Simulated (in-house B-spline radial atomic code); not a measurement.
Orbital energies and mean radii along the 86-electron series, configuration 1s2 2s2 2p6 3s2 3p6 3d10 4s2 4p6 4d10 4f14 5s2 5p6 5d10 5f5/2(4) 6s2 6p1/2(2). The effective charge is n√(-2ε), a non-relativistic measure. Computed with an all-electron radial atomic-structure program (B-spline basis): Dirac-Hartree-Fock, jj configuration that fills j = l - 1/2 first, finite nuclei.

| ion | Z | energy of 6s1/2 (Eh) | mean radius of 6s1/2 (bohr) | energy of 5p1/2 (Eh) | mean radius of 5p1/2 (bohr) | energy of 5d5/2 (Eh) | mean radius of 5d5/2 (bohr) | energy of 5s1/2 (Eh) | mean radius of 5s1/2 (bohr) | effective charge of 6s1/2 |
| --- | --- | --- | --- | --- | --- | --- | --- | --- | --- | --- |
| Cm10+ | 96 | -7.2202 | 1.2464 | -17.746 | 0.63716 | -10.138 | 0.7994 | -20.473 | 0.61587 | 22.8 |
| Bk11+ | 97 | -8.0945 | 1.2052 | -19.26 | 0.6226 | -11.255 | 0.779 | -22.069 | 0.60278 | 24.141 |
| Cf12+ | 98 | -9.0101 | 1.1668 | -20.838 | 0.60857 | -12.42 | 0.75968 | -23.73 | 0.59011 | 25.47 |
| Es13+ | 99 | -9.9668 | 1.1308 | -22.481 | 0.59503 | -13.631 | 0.74135 | -25.457 | 0.57786 | 26.788 |

Task: How does the screening of 6s1/2 change?

Result: Z less the effective charge goes from 73.20 at Z = 96 to 72.21 at Z = 99.

Cost: 4 timed runs behind this took 1.4 to 1.8 s of wall time each, on one thread (processor not recorded).
